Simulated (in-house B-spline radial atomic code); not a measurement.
# Am: [Rn] 5f7 7s2

Computed with a radial B-spline atomic code at the basis-set limit: Dirac-Kohn-Sham CAM-B3LYP, spherical fractional occupations, exact exchange averaged over the configuration, Fermi nucleus of rms radius 5.9048 fm.

Z_r = [3n² - l(l+1)]/(2<r>); Z_e = n√(-2ε); the last column is Slater's effective charge. Values are occupation-weighted means over j. An effective charge above Z reflects the relativistic contraction of the inner shells.

| shell | electrons | ε (eV) | <r> (bohr) | Z_r | Z_e | Slater |
| --- | --- | --- | --- | --- | --- | --- |
| 1s | 2 | -125250 | 0.01302 | 115.23 | 95.94 | 94.70 |
| 2s | 2 | -23719 | 0.05379 | 111.54 | 83.51 | 90.85 |
| 2p | 6 | -19920 | 0.05043 | 99.14 | 76.53 | 90.85 |
| 3s | 2 | -6066.6 | 0.1402 | 96.29 | 63.35 | 83.75 |
| 3p | 6 | -4998 | 0.1441 | 86.73 | 57.50 | 83.75 |
| 3d | 10 | -3934.3 | 0.1329 | 79.01 | 51.01 | 73.85 |
| 4s | 2 | -1583.8 | 0.3038 | 78.99 | 43.16 | 67.25 |
| 4p | 6 | -1228.4 | 0.3262 | 70.51 | 38.01 | 67.25 |
| 4d | 10 | -833.68 | 0.3405 | 61.67 | 31.31 | 55.85 |
| 4f | 14 | -447.93 | 0.3343 | 53.85 | 22.95 | 44.45 |
| 5s | 2 | -359.91 | 0.6277 | 59.74 | 25.72 | 37.35 |
| 5p | 6 | -245.99 | 0.7031 | 51.92 | 21.26 | 37.35 |
| 5d | 10 | -115.98 | 0.8269 | 41.72 | 14.60 | 23.85 |
| 6s | 2 | -54.812 | 1.397 | 38.66 | 12.04 | 11.30 |
| 6p | 6 | -26.952 | 1.741 | 30.45 | 8.44 | 11.30 |
| 5f | 7 | -5.386 | 1.357 | 23.22 | 3.15 | 14.90 |
| 7s | 2 | -5.2561 | 4.117 | 17.85 | 4.35 | 2.85 |

The least bound orbital is 5f7/2 at -4.886 eV, while the most diffuse is 7s1/2 (<r> = 4.117 bohr against 1.382 bohr): energy order and size order differ. The part-filled 5f shell lies below the filled 7s shell in orbital energy.

Spin-orbit splittings of the orbital energies (j = l + 1/2 above j = l - 1/2 when positive): 2p 4496 eV, 3p 1047 eV, 3d 208.2 eV, 4p 278 eV, 4d 50.65 eV, 4f 13.53 eV, 5p 68.35 eV, 5d 10.24 eV, 6p 10.93 eV, 5f 1.167 eV.

For the 1s electron the small component carries 13.7 % of the norm, the zero-frequency Breit interaction raises the level by 572.4 eV, self-energy by 399.8 eV, and vacuum polarisation lowers it by 104.5 eV.

The density falls to 0.001 bohr⁻³ at 5.196 bohr; Σ<r²> = 96.657 bohr² gives, by the non-relativistic formula and without the paramagnetism of open shells, a Langevin diamagnetic susceptibility of -76.55×10⁻⁶ cm³/mol.

The calculation behind this took 36 s of wall time on one thread (processor not recorded).
